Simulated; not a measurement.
Reactions of C2H8B2FN, SMILES `BN(C)B(C)F`.

Isolated molecules relaxed with PBE0-D4/def2-TZVP; ΔE leaves out vibrations. CCSD(T)/CBS adds triple-zeta CCSD(T) − MP2 to the extrapolated MP2 energy (def2 sets, frozen cores). This one scheme is used for every species. Each species was taken in one conformer, which may not be the lowest.

(1) Order these by ΔE at CCSD(T)/CBS, lowest first. (Estimate.)
A. `BN(C)B(C)F` + CH₃OH → `COB(C)F` + `BNC`
B. `BN(C)B(C)F` + `CC(=O)O` → `CB(F)OC(C)=O` + `BNC`
C. `BN(C)B(C)F` + `C#C` → `C#CB(C)F` + `BNC`

Largest T1 diagnostic: 0.015, for `CC(=O)O`.

Answers

(1) A (-53.0 kJ/mol), B (-20.6 kJ/mol), C (+43.1 kJ/mol).

Wall-clock times of runs on species here: PBE0-D4/def2-TZVP vibrational analysis (7 runs), 6 s to 4.3 min each. They ran on 2 to 4 threads of Arm Neoverse V1 or Arm Neoverse V2 (where recorded). Some shared hosts; development build.
